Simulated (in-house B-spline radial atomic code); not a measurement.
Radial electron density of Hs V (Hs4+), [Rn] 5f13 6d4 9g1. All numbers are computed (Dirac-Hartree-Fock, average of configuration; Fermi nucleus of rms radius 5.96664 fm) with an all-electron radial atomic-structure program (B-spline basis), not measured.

Columns: r (bohr), 4πr²n(r) (electrons per bohr), bar.

```
0.000185    7.117 #
0.000244    10.54 ##
0.000321    15.23 ###
0.000423    21.64 ####
0.000557    30.23 ######
0.000733    41.54 ########
0.000965    56.15 ###########
 0.00127    74.43 ###############
 0.00167    96.28 ####################
  0.0022    121.1 #########################
  0.0029    146.9 ##############################
 0.00382    169.8 ###################################
 0.00503    185.1 ######################################
 0.00663    188.5 ######################################
 0.00872    179.3 ####################################
  0.0115    164.8 #################################
  0.0151    159.9 ################################
  0.0199    176.4 ####################################
  0.0262    205.7 ##########################################
  0.0345    216.6 ############################################
  0.0455    194.2 #######################################
  0.0599    179.3 ####################################
  0.0789    206.4 ##########################################
   0.104    214.1 ###########################################
   0.137    164.3 #################################
    0.18    153.1 ###############################
   0.237    167.8 ##################################
   0.312      112 #######################
   0.411     67.2 ##############
   0.541    66.49 ##############
   0.713    49.86 ##########
   0.938    29.18 ######
    1.24    16.31 ###
    1.63     7.41 ##
    2.14    2.337 
    2.82   0.4492 
    3.71  0.05234 
    4.89  0.00144 
    6.44  0.02545 
    8.48 0.0002203 
    11.2  0.02804 
    14.7  0.02646 
    19.4 0.0004105 
    25.5  0.08799 
    33.6  0.01002 
    44.2 2.853e-05 
    58.2 1.321e-09 
    76.7 3.25e-14
```

On this grid the curve has 7 maxima, near 0.00663, 0.0345, 0.104, 0.237, 6.44, 11.2, 25.5 bohr.

The 5f5/2 radial function P(r) = rR(r), positive near the nucleus, with its small component Q(r) (sign convention: Q ≈ (P' + κP/r)/2c):

```csv
r (bohr),P,Q
0.0151,0.002193,0.00287
0.0262,0.01317,0.01033
0.0455,0.06802,0.03002
0.0789,0.2631,0.06055
0.137,0.6232,0.0643
0.237,0.5362,0.006213
0.411,-0.6246,-0.03781
0.713,-1.25,-0.01699
1.24,-0.5647,-0.0008499
2.14,-0.07715,0.0002592
3.71,-0.001787,1.068e-05
```

Timing: the run behind this needed 4.3 s of wall time on one thread (processor not recorded).
